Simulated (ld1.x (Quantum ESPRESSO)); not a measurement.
# Pseudopotential generation for Sb: TM, LDA (PZ), fully relativistic.

```json
{
  "Element": "antimony",
  "Generator": "ld1.x (Quantum ESPRESSO) 7.5",
  "Type": "norm-conserving Troullier–Martins (Kleinman–Bylander form)",
  "Functional": "LDA (PZ)",
  "Relativity": "fully relativistic",
  "Frozen core": "[Ar] 3d10",
  "Valence charge": "23",
  "Reference configuration": "4s2 4p6 4d10 5s2 5p1.5 (charge +1.5)",
  "Partial waves": "4s (bound): rc 1.30 bohr; 4p (bound): rc 1.05 bohr; 4d (bound): rc 1.55 bohr",
  "Local potential": "all-electron potential smoothed inside 1.05 bohr (lloc = -1)",
  "Core correction": "Bessel-smoothed model core, default radius (core density twice the valence density)"
}
```

Open shells are filled in proportion to 2j + 1 (rel_dist='average').

Occupied shells without a wave of their own: 5p, 5s. They enter only through the test configuration that unscreens the potential, and ld1.x also counts them in the model core charge.

All-electron outer shells of the reference configuration (LDA (PZ), scalar-relativistic, ld1.x):

| shell | level (eV) | outermost node (bohr) | outermost maximum (bohr) |
| --- | --- | --- | --- |
| 3d | -529.58 | – | 0.24 |
| 4s | -161.90 | 0.39 | 0.72 |
| 4p | -115.00 | 0.39 | 0.76 |
| 4d | -46.89 | 0.38 | 0.84 |
| 5s | -25.28 | 0.95 | 1.86 |
| 5p | -16.22 | 1.04 | 2.21 |

Q: Does this generation succeed?

A: No. ld1.x (Quantum ESPRESSO) 7.5 stopped with "run_pseudo: Errors in PS-KS equation": the pseudo-atom solver did not find the valence states with the expected number of nodes, which is the usual sign of a ghost state. Before that it printed "Warning: n=2, l=0 expected 1 nodes, found 2".

The run behind this lasted 0.46 s of wall time on one thread (processor not recorded).
